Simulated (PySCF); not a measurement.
Relativistic effects on the NMR shieldings of `C[P](C)(C)->[Ag][SiH3]`, C3H12AgPSi

Bonds: Ag1-P2, Ag1-Si15, P2-C3, P2-C4, P2-C5. C3 carries H6, H7, H8; C4 carries H9, H10, H11; C5 carries H12, H13, H14; Si15 carries H16, H17, H18.

Level of theory for the GIAO shieldings: PBE0/pcSseg-1 (x2c-TZVPall-2c with s functions decontracted on Ag), no solvent, Gaussian nuclear model, PBE0-D3(BJ)/def2-SVP geometry (PySCF 2.14.0).

Equivalent atoms are averaged.

Isotropic shieldings, scalar-relativistic X2C:
```json
{"atoms": "Ag1", "σ (ppm)": "3332"}
{"atoms": "C3/C4/C5", "σ (ppm)": "168.9"}
{"atoms": "H6/H7/H8/H9/H10/H11/H12/H13/H14", "σ (ppm)": "30.08"}
{"atoms": "H16/H17/H18", "σ (ppm)": "28.49"}
```

(1) What does spin–orbit coupling add to each value?

(2) How much does spin–orbit coupling lower the total energy, and what happens to the HOMO–LUMO gap?

## Answers

(1) 
```csv
atoms,place against the nearest atom past Zn,spin change,"σ, full (ppm)"
Ag1,itself,+645,3976
C3/C4/C5,2 bonds away,+0.8,169.8
H6/H7/H8/H9/H10/H11/H12/H13/H14,3 bonds away,-0.01,30.07
H16/H17/H18,2 bonds away,-0.22,28.27
```

Spin change: spin–orbit X2C less spin-free X2C; at a heavy nucleus it also holds the spin-dependent field terms, which shield all compounds of the element alike (a few ppm at F already). Among H and C the largest spin change is at C3/C4/C5 (2 bonds away): shielded by 0.8 ppm, so its chemical shift falls against a spin-free estimate.

(2) With screened-nuclear spin–orbit coupling the energy falls by 15.0 eV, nearly all of it in the cores of the heavy atoms; the gap goes from 5.26 to 5.23 eV.

Cost: of two timed runs behind this (inputs of 18 atoms), the shorter needed 2.1 min of wall time and the longer 6.2 min, on one thread of Intel Xeon Platinum 8259CL. The hosts were shared, so the times are rough.
